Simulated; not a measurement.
Bond length: PBE against PBE0 for 6 species with Al–C bonds (Å; each level at its own relaxed geometries; where no basis is named, def2-TZVP; DFT functionals carry a dispersion term only where D3 is named).

| species | quantity | PBE | PBE0 | PBE − PBE0 |
|---|---|---|---|---|
| C2H5AlO (SMILES C=[CH][AlH][OH]), singlet | mean Al–C bond | 1.945 | 1.934 | +0.011 |
| AlCl(CH3)2, singlet | mean Al–C bond | 1.956 | 1.944 | +0.012 |
| CH6AlN (SMILES [CH3][AlH][NH2]), singlet | mean Al–C bond | 1.961 | 1.950 | +0.011 |
| C3H10Al2 (SMILES [AlH2][CH2]C[CH2][AlH2]), singlet | mean Al–C bond | 1.974 | 1.962 | +0.012 |
| C2H7AlO (SMILES C[O][AlH][CH3]), singlet | mean Al–C bond | 1.953 | 1.942 | +0.011 |
| C2H8AlN (SMILES [CH3][Al]([CH3])[NH2]), singlet | mean Al–C bond | 1.967 | 1.955 | +0.011 |

Over these rows PBE lies above PBE0 in 6 and below it in 0. Mean signed difference +0.011 Å (median +0.011), mean absolute 0.011 Å. Range: +0.011 (C2H5AlO (SMILES C=[CH][AlH][OH]), singlet) to +0.012 (AlCl(CH3)2, singlet); nearest: C2H5AlO (SMILES C=[CH][AlH][OH]), singlet; CH6AlN (SMILES [CH3][AlH][NH2]), singlet; C2H7AlO (SMILES C[O][AlH][CH3]), singlet; C2H8AlN (SMILES [CH3][Al]([CH3])[NH2]), singlet.

PBE0 is itself an approximate functional, so these are differences between two approximations. How the rows were picked: each rests on the lowest structure that PBE0 found for a species, here main-group singlets alone whose bonds of this kind lie within 0.06 Å of each other, and only if it has the bonds drawn (isomer and cluster sets apart). 24 such values of this class stand on points that pass the checks (modes over 15 cm⁻¹, clear bonding, no singlet with degenerate open orbitals and, where defined, T1 under 0.022 for singlets or 0.03 for open shells and <S²> within 0.1 of the pure value); species with a large T1 in CCSD(T) are not taken. For 22 of them PBE reaches like points (same bonds, angles within 12°, torsions within 30°, angle sums at three-coordinate atoms within 8°) that pass too; the other 2 are left out, so the spread may be understated. These 6, one a species, are a random draw from those not tabulated elsewhere. Differences are taken before rounding.

C2H5AlO (SMILES C=[CH][AlH][OH]), singlet: The multiplicity was held at 1; other spin states were not compared, and one may lie lower.
